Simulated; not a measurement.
Consider the redistribution: `C[O][Zn][CH3]` + `[AlH2][SiH2]P` → `[CH3][Zn][PH2]` + `CO[SiH2][AlH2]`.

Isolated molecules relaxed with PBE0-D4/def2-TZVP; ΔE leaves out vibrations. CCSD(T)/CBS is the MP2 limit (def2-TZVPP, def2-QZVPP) plus CCSD(T) − MP2 in def2-TZVPP, frozen cores. DFT in def2-TZVPP. B3LYP here is the variant with VWN-RPA as its local correlation; programs differ in this. Scalar relativity is left out up to krypton. Each species was taken in one conformer, which may not be the lowest.

`C[O][Zn][CH3]`:

```xyz
10

C    -0.730   -1.930   -1.021
O     0.041   -1.411    0.020
Zn    0.333    0.286    0.453
C     0.740    2.069    1.038
H    -1.795   -1.669   -0.933
H    -0.663   -3.024   -1.006
H    -0.391   -1.598   -2.013
H     0.510    2.792    0.253
H     1.800    2.158    1.286
H     0.156    2.327    1.923
```

`[AlH2][SiH2]P`:

Cartesian coordinates in Å:
```
Al -1.912 -0.423 0.468
Si 0.240 0.724 0.187
P 1.495 -0.391 -1.339
H -2.774 -0.785 -0.816
H -2.455 -0.824 1.906
H 0.970 0.933 1.470
H 0.009 2.075 -0.407
H 2.724 0.215 -0.965
H 1.703 -1.522 -0.503
```

`[CH3][Zn][PH2]`:

```xyz
8

C    -1.511    0.016   -0.817
Zn    0.125   -0.219    0.211
P     2.025   -0.549    1.441
H    -1.426   -0.465   -1.795
H    -1.720    1.076   -0.977
H    -2.365   -0.425   -0.296
H     2.015    0.798    1.905
H     2.857   -0.234    0.328
```

`CO[SiH2][AlH2]`:

```xyz
11

C    -1.096   -1.460   -1.088
O    -0.780   -0.525   -0.083
Si    0.649    0.310   -0.095
Al    0.713    1.807    1.854
H    -2.083   -1.874   -0.875
H    -0.370   -2.281   -1.112
H    -1.121   -0.990   -2.079
H     1.796   -0.657   -0.104
H     0.780    1.060   -1.388
H    -0.481    1.884    2.897
H     1.993    2.726    2.074
```

(1) Is it downhill or uphill in electronic energy at CCSD(T)/CBS, and by how much? (Estimate.)

(2) What do these levels give: LDA (SPW92), revPBE-D4, B3LYP-D4, BHLYP, SCS-MP2/def2-TZVPP, HF/CBS(def2)? (An estimate is asked.)

Largest T1 diagnostic among the species: 0.015.

Answers

(1) The program gave: Downhill: ΔE = -67.3 kJ/mol.

(2) The program gave: LDA (SPW92) -62.1, revPBE-D4 -57.1, B3LYP-D4 -68.8, BHLYP -77.7, SCS-MP2/def2-TZVPP -67.7, HF/CBS(def2) -82.9 kJ/mol.

In def2-TZVPP, CCSD(T) changes the Hartree–Fock value by +18.3 kJ/mol (the triples alone add +2.5 kJ/mol) and MP2 changes it by +18.1 kJ/mol. Leaving LDA and LC-ωPBE aside and taking each functional with its dispersion term where it has one, the values, not all of them listed here, spread over 18.8 kJ/mol, from BHLYP-D4 to revPBE-D4. LDA lies −3.5 kJ/mol from PBE without D4. From PBE to PBE0 (25 % exact exchange), in def2-TZVPP and without D4, ΔE moves by −6.7 kJ/mol.

Wall times of runs on species here (8 to 11 atoms): revPBE-D4/def2-TZVPP single point (4 runs), 1.4 to 9 s each on 2 threads; LC-wPBE/def2-TZVPP single point (4 runs), 2 to 7 s each on 2 threads; BHLYP-D4/def2-TZVPP single point (4 runs), 2.1 to 6 s each on 2 threads; B3LYP-D4/def2-TZVPP single point (4 runs), 3.3 to 11 s each on 2 threads; PBE0-D4/def2-TZVP relaxation (4 runs), 11 to 75 s each on 2 threads, plus one NVIDIA H100 GPU for one of the runs; CCSD(T)/def2-TZVPP single point (2 runs), 30 s to 9.1 min each on 2 threads. They ran on various AMD EPYC, Arm Neoverse and Intel Xeon processors. The hosts and some GPUs were shared, and the program was a development build.
